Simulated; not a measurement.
## Nudged elastic band run: AlCl₄H₃HfO

Input:

```yaml
crystal:
  periodic: [false, false, false]
  atoms:
    - { symbol: Hf, position_ang: [-0.264517, 0.296429, 0.225725] }
    - { symbol: Cl, position_ang: [0.211797, 0.933038, 2.459773] }
    - { symbol: Cl, position_ang: [1.620877, -1.014552, -0.252633] }
    - { symbol: Cl, position_ang: [-0.207643, 2.385582, -0.838033] }
    - { symbol: Cl, position_ang: [-1.657991, -0.795117, -1.720489] }
    - { symbol: O, position_ang: [-2.053191, -0.505668, 1.054802] }
    - { symbol: Al, position_ang: [-3.272497, -1.329267, -0.136389] }
    - { symbol: H, position_ang: [-3.293469, -2.904153, 0.097723] }
    - { symbol: H, position_ang: [-4.551009, -0.401647, -0.337732] }
    - { symbol: H, position_ang: [-2.191357, -0.402843, 2.015653] }
basis:
  gaussian: { orbitals: def2-SVP }
hamiltonian:
  xc: pbe
neb:
  order_check: false
  images: 7
  f_tol: 0.03
  max_iterations: 60
  final_atoms:
    - { symbol: Hf, position_ang: [-0.33023798, 0.01696335, -0.37232049] }
    - { symbol: Cl, position_ang: [-0.58768676, 0.97508828, 2.54751489] }
    - { symbol: Cl, position_ang: [1.5913327, -1.095479, 0.43536785] }
    - { symbol: Cl, position_ang: [-0.16430804, 2.32557421, -0.84527959] }
    - { symbol: Cl, position_ang: [-0.6064895, -0.92028578, -2.50921089] }
    - { symbol: O, position_ang: [-2.03007344, -0.53521242, 0.45656819] }
    - { symbol: Al, position_ang: [-3.5694265, -1.37252789, 0.31283202] }
    - { symbol: H, position_ang: [-3.84527943, -2.18354108, -1.0254061] }
    - { symbol: H, position_ang: [-4.53506359, -1.22748219, 1.56967366] }
    - { symbol: H, position_ang: [-1.58176746, 0.2787045, 1.99866046] }
  initial_path:
    images:
      - { positions_ang: [[-0.264517, 0.296429, 0.225725], [0.211797, 0.933038, 2.459773], [1.620877, -1.014552, -0.252633], [-0.207643, 2.385582, -0.838033], [-1.657991, -0.795117, -1.720489], [-2.053191, -0.505668, 1.054802], [-3.272497, -1.329267, -0.136389], [-3.293469, -2.904153, 0.097723], [-4.551009, -0.401647, -0.337732], [-2.191357, -0.402843, 2.015653]] }
      - { positions_ang: [[-0.1919602, 0.20295441, 0.18560782], [0.13091356, 0.7061339, 2.57735877], [1.82495101, -0.8134774, -0.35322127], [-0.41225459, 2.28838495, -0.85362682], [-1.54619035, -1.12366721, -1.48081657], [-2.10347477, -0.36762129, 0.96611527], [-3.34792619, -1.21823833, -0.11403992], [-3.30752347, -2.77260424, -0.03686451], [-4.65217363, -0.35349675, -0.33033857], [-2.05336136, -0.28656604, 2.0082258]] }
      - { positions_ang: [[-0.11940339, 0.10947983, 0.14549063], [0.05003011, 0.4792298, 2.69494454], [2.02902501, -0.61240279, -0.45380955], [-0.61686619, 2.19118789, -0.86922065], [-1.4343897, -1.45221741, -1.24114414], [-2.15375854, -0.22957458, 0.87742854], [-3.42335539, -1.10720966, -0.09169083], [-3.32157794, -2.64105549, -0.17145201], [-4.75333826, -0.30534651, -0.32294514], [-1.91536572, -0.17028908, 2.00079861]] }
      - { positions_ang: [[-0.04684659, 0.01600524, 0.10537345], [-0.03085333, 0.2523257, 2.81253031], [2.23309902, -0.41132819, -0.55439782], [-0.82147778, 2.09399084, -0.88481447], [-1.32258905, -1.78076762, -1.00147171], [-2.20404231, -0.09152787, 0.78874181], [-3.49878458, -0.99618099, -0.06934175], [-3.3356324, -2.50950673, -0.30603952], [-4.85450289, -0.25719626, -0.31555171], [-1.77737008, -0.05401212, 1.99337141]] }
      - { positions_ang: [[0.02571021, -0.07746935, 0.06525626], [-0.11173678, 0.0254216, 2.93011608], [2.43717302, -0.21025359, -0.6549861], [-1.02608937, 1.99679379, -0.90040829], [-1.2107884, -2.10931783, -0.76179928], [-2.25432608, 0.04651884, 0.70005508], [-3.57421377, -0.88515232, -0.04699267], [-3.34968687, -2.37795797, -0.44062703], [-4.95566753, -0.20904602, -0.30815828], [-1.63937444, 0.06226484, 1.98594422]] }
      - { positions_ang: [[-0.06327684, -0.05386117, -0.04413792], [-0.23072427, 0.26283827, 2.83446578], [2.22571294, -0.43155994, -0.38239761], [-0.81064404, 2.07898889, -0.88662612], [-1.05971367, -1.81205981, -1.19865218], [-2.19826292, -0.09891398, 0.63918336], [-3.57301695, -1.00699621, 0.04296351], [-3.47358501, -2.32935375, -0.5868218], [-4.85051654, -0.46365506, 0.1612997], [-1.62497269, 0.11637476, 1.98912328]] }
      - { positions_ang: [[-0.15226389, -0.030253, -0.15353211], [-0.34971177, 0.50025494, 2.73881549], [2.01425286, -0.65286629, -0.10980912], [-0.5951987, 2.161184, -0.87284394], [-0.90863895, -1.5148018, -1.63550508], [-2.14219976, -0.24434679, 0.57831164], [-3.57182014, -1.1288401, 0.13291968], [-3.59748315, -2.28074952, -0.73301656], [-4.74536556, -0.7182641, 0.63075769], [-1.61057095, 0.17048467, 1.99230234]] }
      - { positions_ang: [[-0.24125094, -0.00664482, -0.2629263], [-0.46869927, 0.73767161, 2.64316519], [1.80279278, -0.87417264, 0.16277936], [-0.37975337, 2.2433791, -0.85906177], [-0.75756422, -1.21754379, -2.07235798], [-2.0861366, -0.3897796, 0.51743992], [-3.57062332, -1.250684, 0.22287585], [-3.72138129, -2.2321453, -0.87921133], [-4.64021457, -0.97287315, 1.10021567], [-1.59616921, 0.22459459, 1.9954814]] }
      - { positions_ang: [[-0.33023798, 0.01696335, -0.37232049], [-0.58768676, 0.97508828, 2.54751489], [1.5913327, -1.095479, 0.43536785], [-0.16430804, 2.32557421, -0.84527959], [-0.6064895, -0.92028578, -2.50921089], [-2.03007344, -0.53521242, 0.45656819], [-3.5694265, -1.37252789, 0.31283202], [-3.84527943, -2.18354108, -1.0254061], [-4.53506359, -1.22748219, 1.56967366], [-1.58176746, 0.2787045, 1.99866046]] }
```

Command:

```bash
$ dft run input.yaml --threads 4 --pin off --max-ram 5120MiB --backend cpu --events-out ev --progress --plain --runs-dir out
```

Output, in part (warnings, iteration lines, the closing report on the highest movable image, with atoms numbered from 0):

```
NEB end point (image 0): max|allowed force component| = 2.980e-2 eV/Å (the criterion of neb.relax_end_points is 1.000e-2)
NEB end point (image 8): max|allowed force component| = 2.802e-2 eV/Å (the criterion of neb.relax_end_points is 1.000e-2)
NEB iter   1: max|band force component| = 4.876e0 eV/Å  barrier→ = 4.5687 eV  barrier← = 3.1783 eV  Δτ_max = 0.2000 Å  (279 SCF iters)
NEB iter   2: max|band force component| = 2.942e0 eV/Å  barrier→ = 2.8075 eV  barrier← = 1.4171 eV  Δτ_max = 0.2000 Å  (252 SCF iters)
NEB iter   3: max|band force component| = 2.361e0 eV/Å  barrier→ = 1.8430 eV  barrier← = 0.4526 eV  Δτ_max = 0.1996 Å  (245 SCF iters)
NEB iter   4: max|band force component| = 1.512e0 eV/Å  barrier→ = 1.4573 eV  barrier← = 0.0669 eV  Δτ_max = 0.1971 Å  (242 SCF iters)
NEB iter   5: max|band force component| = 1.116e0 eV/Å  barrier→ = 1.4273 eV  barrier← = 0.0370 eV  Δτ_max = 0.2000 Å  (234 SCF iters)
NEB iter   6: max|band force component| = 1.682e0 eV/Å  barrier→ = 1.4183 eV  barrier← = 0.0279 eV  Δτ_max = 0.1007 Å  (236 SCF iters)
NEB iter   7: max|band force component| = 7.719e-1 eV/Å  barrier→ = 1.4154 eV  barrier← = 0.0250 eV  Δτ_max = 0.2000 Å  (232 SCF iters)
NEB iter   8: max|band force component| = 1.021e0 eV/Å  barrier→ = 1.4153 eV  barrier← = 0.0250 eV  Δτ_max = 0.1008 Å  (240 SCF iters)
NEB iter   9: max|band force component| = 7.194e-1 eV/Å  barrier→ = 1.4145 eV  barrier← = 0.0242 eV  Δτ_max = 0.2000 Å  (223 SCF iters)
NEB iter  10: max|band force component| = 9.964e-1 eV/Å  barrier→ = 1.4180 eV  barrier← = 0.0276 eV  Δτ_max = 0.2000 Å  (251 SCF iters)
NEB iter  11: max|band force component| = 1.503e0 eV/Å  barrier→ = 1.4169 eV  barrier← = 0.0266 eV  Δτ_max = 0.1987 Å  (244 SCF iters)
NEB iter  12: max|band force component| = 1.330e0 eV/Å  barrier→ = 1.4104 eV  barrier← = 0.0201 eV  Δτ_max = 0.2000 Å  (243 SCF iters)
NEB iter  13: max|band force component| = 1.238e0 eV/Å  barrier→ = 1.4088 eV  barrier← = 0.0184 eV  Δτ_max = 0.2000 Å  (234 SCF iters)
NEB iter  14: max|band force component| = 1.470e0 eV/Å  barrier→ = 1.4080 eV  barrier← = 0.0177 eV  Δτ_max = 0.1999 Å  (240 SCF iters)
NEB iter  15: max|band force component| = 1.292e0 eV/Å  barrier→ = 1.4072 eV  barrier← = 0.0168 eV  Δτ_max = 0.2000 Å  (238 SCF iters)
NEB iter  16: max|band force component| = 1.096e0 eV/Å  barrier→ = 1.4057 eV  barrier← = 0.0153 eV  Δτ_max = 0.2000 Å  (244 SCF iters)
NEB iter  17: max|band force component| = 7.811e-1 eV/Å  barrier→ = 1.4035 eV  barrier← = 0.0131 eV  Δτ_max = 0.1996 Å  (245 SCF iters)
NEB iter  18: max|band force component| = 6.423e-1 eV/Å  barrier→ = 1.4007 eV  barrier← = 0.0103 eV  Δτ_max = 0.2000 Å  (240 SCF iters)
NEB iter  19: max|band force component| = 5.846e-1 eV/Å  barrier→ = 1.4467 eV  barrier← = 0.0563 eV  Δτ_max = 0.2000 Å  (244 SCF iters)
NEB iter  20: max|band force component| = 6.120e-1 eV/Å  barrier→ = 1.4413 eV  barrier← = 0.0510 eV  Δτ_max = 0.1000 Å  (246 SCF iters)
NEB iter  21: max|band force component| = 3.397e-1 eV/Å  barrier→ = 1.4026 eV  barrier← = 0.0122 eV  CI = image 7  Δτ_max = 0.1001 Å  (222 SCF iters)
NEB iter  22: max|band force component| = 2.426e-1 eV/Å  barrier→ = 1.4072 eV  barrier← = 0.0169 eV  CI = image 7  Δτ_max = 0.1000 Å  (216 SCF iters)
NEB iter  23: max|band force component| = 1.784e-1 eV/Å  barrier→ = 1.4117 eV  barrier← = 0.0213 eV  CI = image 7  Δτ_max = 0.0998 Å  (226 SCF iters)
NEB iter  24: max|band force component| = 2.303e-1 eV/Å  barrier→ = 1.4196 eV  barrier← = 0.0292 eV  CI = image 7  Δτ_max = 0.0501 Å  (215 SCF iters)
NEB iter  25: max|band force component| = 2.263e-1 eV/Å  barrier→ = 1.4206 eV  barrier← = 0.0303 eV  CI = image 7  Δτ_max = 0.0500 Å  (219 SCF iters)
NEB iter  26: max|band force component| = 9.338e-2 eV/Å  barrier→ = 1.4213 eV  barrier← = 0.0309 eV  CI = image 7  Δτ_max = 0.0998 Å  (216 SCF iters)
NEB iter  27: max|band force component| = 1.321e-1 eV/Å  barrier→ = 1.4195 eV  barrier← = 0.0291 eV  CI = image 7  Δτ_max = 0.0501 Å  (214 SCF iters)
NEB iter  28: max|band force component| = 1.237e-1 eV/Å  barrier→ = 1.4165 eV  barrier← = 0.0261 eV  CI = image 7  Δτ_max = 0.0501 Å  (213 SCF iters)
NEB iter  29: max|band force component| = 1.301e-1 eV/Å  barrier→ = 1.4148 eV  barrier← = 0.0244 eV  CI = image 7  Δτ_max = 0.0250 Å  (215 SCF iters)
NEB iter  30: max|band force component| = 1.126e-1 eV/Å  barrier→ = 1.4133 eV  barrier← = 0.0230 eV  CI = image 7  Δτ_max = 0.0251 Å  (220 SCF iters)
NEB iter  31: max|band force component| = 7.887e-2 eV/Å  barrier→ = 1.4125 eV  barrier← = 0.0221 eV  CI = image 7  Δτ_max = 0.0251 Å  (218 SCF iters)
NEB iter  32: max|band force component| = 7.859e-2 eV/Å  barrier→ = 1.4116 eV  barrier← = 0.0212 eV  CI = image 7  Δτ_max = 0.0250 Å  (215 SCF iters)
NEB iter  33: max|band force component| = 8.895e-2 eV/Å  barrier→ = 1.4106 eV  barrier← = 0.0202 eV  CI = image 7  Δτ_max = 0.0125 Å  (217 SCF iters)
NEB iter  34: max|band force component| = 7.226e-2 eV/Å  barrier→ = 1.4103 eV  barrier← = 0.0200 eV  CI = image 7  Δτ_max = 0.0125 Å  (216 SCF iters)
NEB iter  35: max|band force component| = 3.657e-2 eV/Å  barrier→ = 1.4102 eV  barrier← = 0.0198 eV  CI = image 7  Δτ_max = 0.0125 Å  (217 SCF iters)
NEB iter  36: max|band force component| = 4.817e-2 eV/Å  barrier→ = 1.4099 eV  barrier← = 0.0196 eV  CI = image 7  Δτ_max = 0.0063 Å  (219 SCF iters)
NEB iter  37: max|band force component| = 3.650e-2 eV/Å  barrier→ = 1.4099 eV  barrier← = 0.0195 eV  CI = image 7  Δτ_max = 0.0063 Å  (223 SCF iters)
NEB iter  38: max|band force component| = 6.295e-2 eV/Å  barrier→ = 1.4098 eV  barrier← = 0.0194 eV  CI = image 7  Δτ_max = 0.0031 Å  (226 SCF iters)
NEB iter  39: max|band force component| = 3.231e-2 eV/Å  barrier→ = 1.4097 eV  barrier← = 0.0193 eV  CI = image 7  Δτ_max = 0.0063 Å  (228 SCF iters)
NEB iter  40: max|band force component| = 3.237e-2 eV/Å  barrier→ = 1.4096 eV  barrier← = 0.0192 eV  CI = image 7  Δτ_max = 0.0125 Å  (225 SCF iters)
NEB iter  41: max|band force component| = 3.281e-2 eV/Å  barrier→ = 1.4094 eV  barrier← = 0.0190 eV  CI = image 7  Δτ_max = 0.0250 Å  (221 SCF iters)
NEB iter  42: max|band force component| = 3.395e-2 eV/Å  barrier→ = 1.4089 eV  barrier← = 0.0186 eV  CI = image 7  Δτ_max = 0.0501 Å  (219 SCF iters)
NEB iter  43: max|band force component| = 4.294e-2 eV/Å  barrier→ = 1.4082 eV  barrier← = 0.0178 eV  CI = image 7  Δτ_max = 0.0676 Å  (216 SCF iters)
NEB iter  44: max|band force component| = 5.444e-2 eV/Å  barrier→ = 1.4075 eV  barrier← = 0.0171 eV  CI = image 7  Δτ_max = 0.0819 Å  (214 SCF iters)
NEB iter  45: max|band force component| = 1.024e-1 eV/Å  barrier→ = 1.4079 eV  barrier← = 0.0175 eV  CI = image 7  Δτ_max = 0.0412 Å  (213 SCF iters)
NEB iter  46: max|band force component| = 1.030e-1 eV/Å  barrier→ = 1.4062 eV  barrier← = 0.0158 eV  CI = image 7  Δτ_max = 0.0206 Å  (213 SCF iters)
NEB iter  47: max|band force component| = 6.360e-2 eV/Å  barrier→ = 1.4058 eV  barrier← = 0.0154 eV  CI = image 7  Δτ_max = 0.0412 Å  (217 SCF iters)
NEB iter  48: max|band force component| = 4.758e-2 eV/Å  barrier→ = 1.4053 eV  barrier← = 0.0149 eV  CI = image 7  Δτ_max = 0.0412 Å  (215 SCF iters)
NEB iter  49: max|band force component| = 7.174e-2 eV/Å  barrier→ = 1.4049 eV  barrier← = 0.0145 eV  CI = image 7  Δτ_max = 0.0206 Å  (217 SCF iters)
NEB iter  50: max|band force component| = 5.392e-2 eV/Å  barrier→ = 1.4046 eV  barrier← = 0.0142 eV  CI = image 7  Δτ_max = 0.0206 Å  (219 SCF iters)
NEB iter  51: max|band force component| = 5.146e-2 eV/Å  barrier→ = 1.4042 eV  barrier← = 0.0138 eV  CI = image 7  Δτ_max = 0.0206 Å  (221 SCF iters)
NEB iter  52: max|band force component| = 2.579e-2 eV/Å  barrier→ = 1.4040 eV  barrier← = 0.0136 eV  CI = image 7  Δτ_max = 0.0000 Å  (435 SCF iters)
Total energy: -60054.64928081 eV, -2206.9676545663 hartree
Atom 0 at    -0.293594     0.053442    -0.257342 Å, force     0.011107     0.005600     0.001942 eV/Å
Atom 1 at    -0.616765     0.927362     2.435394 Å, force     0.005450     0.006735     0.004384 eV/Å
Atom 2 at     1.668066    -1.068690     0.412330 Å, force    -0.001216     0.000384     0.000523 eV/Å
Atom 3 at    -0.055215     2.316068    -0.873943 Å, force     0.001952    -0.000797    -0.001722 eV/Å
Atom 4 at    -0.694792    -0.933892    -2.357158 Å, force    -0.000163    -0.001455    -0.000366 eV/Å
Atom 5 at    -2.053227    -0.509135     0.562633 Å, force    -0.008933     0.007957     0.012364 eV/Å
Atom 6 at    -3.587459    -1.347254     0.332745 Å, force     0.005906    -0.012610     0.008281 eV/Å
Atom 7 at    -3.696335    -2.353201    -0.889537 Å, force    -0.004790     0.007418    -0.004681 eV/Å
Atom 8 at    -4.696074    -1.016020     1.422151 Å, force     0.000082     0.000460     0.000273 eV/Å
Atom 9 at    -1.633603     0.193120     1.781128 Å, force    -0.009395    -0.013693    -0.020998 eV/Å
Dipole moment:    -0.687822    -0.264806     0.216765 e Å
```

The forces met the threshold. A vibrational analysis at the climbing image gives one clearly imaginary mode, 159i cm⁻¹: a first-order saddle point. The orbitals stay closed-shell, which can raise the energy where a bond breaks towards radicals; this wasn't checked here.

Final band (atoms are numbered from 1 in the order of the input):

```
image  path coordinate (Å)  energy (kcal/mol)  Cl5–Al7 (Å)  O6–H10 (Å)  Cl2–H10 (Å)
    0                 0.00                0.0         2.32        0.98         2.79
    1                 0.61                0.3         2.33        0.98         2.77
    2                 1.22                1.9         2.36        0.98         2.68
    3                 1.82                8.2         2.52        0.98         2.51
    4                 2.43               16.2         2.94        0.98         2.36
    5                 3.04               19.3         3.38        0.99         2.22
    6                 3.65               22.9         3.79        1.03         1.91
    7                 4.26               32.4         3.97        1.47         1.41
    8                 4.79               32.1         4.12        1.80         1.33
```

The run took 16 min on 4 threads of Arm Neoverse V2, on a shared host, peak memory 0.27 GiB.
